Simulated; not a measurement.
Several settings on one geometry of ZrCp2(ox) (C12H10O4Zr) (that of the charge 0 singlet, PBE-D4/def2-SVP). The program on 2 threads of AMD EPYC 7R13 on a shared host and a share (18 GiB) of an NVIDIA H100 80GB HBM3; times are rough.

```xyz
27

Zr    0.0502    0.0020   -0.0023
C    -1.9535    0.1923    1.5460
C    -1.0260    1.1953    1.9522
C     0.1300    0.5390    2.4806
C    -0.0771   -0.8623    2.3855
C    -1.3594   -1.0827    1.7923
H    -2.9470    0.3683    1.1160
H    -1.1736    2.2815    1.8847
H     1.0327    1.0352    2.8575
H     0.6399   -1.6407    2.6743
H    -1.8166   -2.0605    1.5903
C    -1.7989   -0.6281   -1.6143
C    -0.5993   -1.1796   -2.1501
C     0.2536   -0.1004   -2.5285
C    -0.4197    1.1188   -2.2329
C    -1.6860    0.7979   -1.6600
H    -2.6604   -1.1965   -1.2416
H    -0.3574   -2.2471   -2.2348
H     1.2647   -0.1947   -2.9440
H    -0.0150    2.1276   -2.3846
H    -2.4469    1.5184   -1.3335
O     1.6520    1.2743    0.0059
C     2.9081    0.7946    0.0042
O     3.9220    1.4488   -0.0044
C     2.9084   -0.7890    0.0132
O     3.9223   -1.4427    0.0393
O     1.6529   -1.2695   -0.0112
```

Totals from different functionals, basis sets or treatments of relativity can't be compared as stabilities.

In the def2 sets Zr takes a core potential; there is no spin–orbit coupling.

(1) Give the basis size and estimate the energy, ⟨S²⟩, dipole and time of these runs.

```
run                            method  charge    state                                                                                                                                                                   further keys
  1  UKS revPBE0-D3(BJ)-ATM/def2-SVPD       0  singlet  fitting: {mean_field: def2-universal-jkfit}; point_charges: [{charge: 1.00, position_ang: [8.693, -0.140, 0.524]}]; scf: {omitted_lower_state_checks: [starts]}; forces asked
  2            RKS B3LYP5/def2-mTZVPP       0  singlet                                                                                                                      fitting: {mean_field: def2-universal-jkfit}; forces asked
  3    RKS rPW86-PBE-D3(BJ)/def2-TZVP       0  singlet                                                                                                  fitting: {mean_field: def2-universal-jkfit}; scf: {lower_state_search: light}
```

## Answers

(1) 
```json
{"run": "1", "functions": "446", "energy (Eh)": "-810.6766", "⟨S²⟩": "0.00", "dipole (D)": "12.16", "wall time": "4.6 s"}
{"run": "2", "functions": "407", "energy (Eh)": "-811.2246", "⟨S²⟩": "–", "dipole (D)": "9.33", "wall time": "3.2 s"}
{"run": "3", "functions": "596", "energy (Eh)": "-813.4721", "⟨S²⟩": "–", "dipole (D)": "–", "wall time": "4.2 s"}
```
